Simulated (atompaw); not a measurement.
# antimony: PAW (atompaw) pseudisation with LDA (PW92), scalar-relativistic reference atom.

atompaw 4.2.0.5 was run on this input:

```
Sb 51
LDA-PW scalarrelativistic loggrid 1500 logderivrange -3 5 201
5 5 4 0 0 0
5 1 3
0 0 0
c
c
c
c
v
c
c
c
v
c
c
2
2.50 2.10 2.20 1.60
y
0.45
n
y
3.25
n
y
0.15
n
custom rrkj vanderbiltortho sinc
3 0 ultrasoft
2.50
2.50
2.50
2.50
2.10
PWSCFOUT
UPFDX 0.0125d0 UPFXMIN -7.d0 UPFZMESH 51.d0
END
```

Command:

```bash
atompaw < Sb.input > Sb.log
```

Resulting log (summary file):

```
Completed calculations for Sb (AE)

 Exchange-correlation type: LDA, Perdew-Wang correlation

 Radial integration grid is logarithmic
 r0 =   1.7079462E-04 h =   8.7105254E-03   n =      1500 rmax =   8.0000000E+01

 Scalar relativistic calculation

 AEatom converged in  30 iterations
   nz     =  51.00
   delta  =       7.430322375605E-17

 All Electron Orbital energies:
  n  l      occupancy      energy
  1  0      2.0000000E+00 -2.2248637E+03
  2  0      2.0000000E+00 -3.3862742E+02
  3  0      2.0000000E+00 -6.6349903E+01
  4  0      2.0000000E+00 -1.0914217E+01
  5  0      2.0000000E+00 -9.6175251E-01
  2  1      6.0000000E+00 -3.0418200E+02
  3  1      6.0000000E+00 -5.5120656E+01
  4  1      6.0000000E+00 -7.4679100E+00
  5  1      3.0000000E+00 -3.6695342E-01
  3  2      1.0000000E+01 -3.7933991E+01
  4  2      1.0000000E+01 -2.4664897E+00

 Total energy
   Total                    :   -12951.93531462314240

 ---
 Completed calculations for Sb (SC)

 Exchange-correlation type: LDA, Perdew-Wang correlation

 Radial integration grid is logarithmic
 r0 =   1.7079462E-04 h =   8.7105254E-03   n =      1500 rmax =   8.0000000E+01

 Scalar relativistic calculation

 SCatom converged in   1 iterations
   nz     =  51.00
   delta  =       5.406420008355E-17

 Valence Electron Orbital energies:
  n  l      occupancy      energy
   5  0      2.0000000E+00 -9.6175251E-01
   5  1      3.0000000E+00 -3.6695342E-01

 Total energy
   Total                    :   -12951.93531462083411
   Valence                  :     -336.26577972037506

 PAW parameters:
       lmax =            2
         rc =    2.5190513641998242
        irc =         1103
   rc_shape =    2.1162781937085207
    rc_vloc =    2.2104918411463004
    rc_core =    1.6014287833354279
   Vloc: Non norm-conserving form with l= 3;e=   0.0000E+00
   Projector type: RRKJ pseudization + Vanderbilt ortho.
   Sinc^2 compensation charge shape zeroed at   2.1163E+00

 Number of basis functions     5
 No.   n  nodes  l      Energy         Cp coeff         Occ
  1    5    4    0   -0.9617525E+00  0.1906447E+02  0.2000000E+01
  2  999    5    0    0.4500000E+00  0.3250437E-01  0.0000000E+00
  3    5    3    1   -0.3669534E+00  0.9500078E+01  0.3000000E+01
  4  999    4    1    0.3250000E+01  0.6298852E+00  0.0000000E+00
  5  999    2    2    0.1500000E+00  0.4335528E+01  0.0000000E+00

 Eigenvalues of overlap operator (in the basis of projectors):
    1        8.81499911E-04
    2        2.29801076E-01
    3        9.89324203E+00
    4        1.60942003E+01
    5        7.77721763E+01

 Orbital leakage outside PAW augmentation regions
   orb  is_core?  %out_of_sphere
   1 0    T           0.00
   2 0    T           0.00
   3 0    T           0.00
   4 0    T           0.00
   5 0    F          30.45
   2 1    T           0.00
   3 1    T           0.00
   4 1    T           0.02
   5 1    F          57.91
   3 2    T           0.00
   4 2    T           0.63

 Summary of PAW energies
   Total valence energy     :   -336.26578794601090
   Smooth energy            :     -4.25080450731269
   One center               :   -332.01498343869821
   Smooth kinetic           :      4.06124443983319
   Vloc energy              :     -2.19885470064214
   Smooth exch-corr         :    -16.11320579377315
   One-center xc            :   -313.03264699618143
```

The run took about 2.1 s on one core of a shared server CPU.
